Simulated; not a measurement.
Program: an electronic-structure code. Geometries: PBE0-D4/def2-TZVP. ΔE: electronic, gas phase. CBS: MP2 limit from def2 TZ/QZ plus the TZ coupled-cluster correction, frozen cores. Each species was taken in one conformer, which may not be the lowest.

Reaction (isomerisation): `C[SiH](O)[SiH2]O` → `C[Si](O)(O)[SiH3]`

```json
{"level": "HF/def2-TZVPP", "ΔE (kJ/mol)": "-27.4"}
{"level": "HF/CBS(def2)", "ΔE (kJ/mol)": "-27.6"}
```

Task: What does CCSD(T)/CBS give? (Estimate.)

Result: The calculation gave: -28.8 kJ/mol. The listed levels differ from it by 1.4, 1.2 kJ/mol.

Largest T1 diagnostic among the species: 0.012.

CCSD(T)/CBS has its own doubt, a few kJ/mol and more with outer-core shells, so smaller differences from it don't rank the levels.

Wall-clock times of runs on species here: CCSD(T)/def2-TZVPP single point (2 runs), 13 s to 4.4 min each. They ran on 2 to 4 threads of AMD EPYC 7R13 or Arm Neoverse V2, plus one NVIDIA H100 GPU for one of the runs. Shared hosts and GPUs; development build.
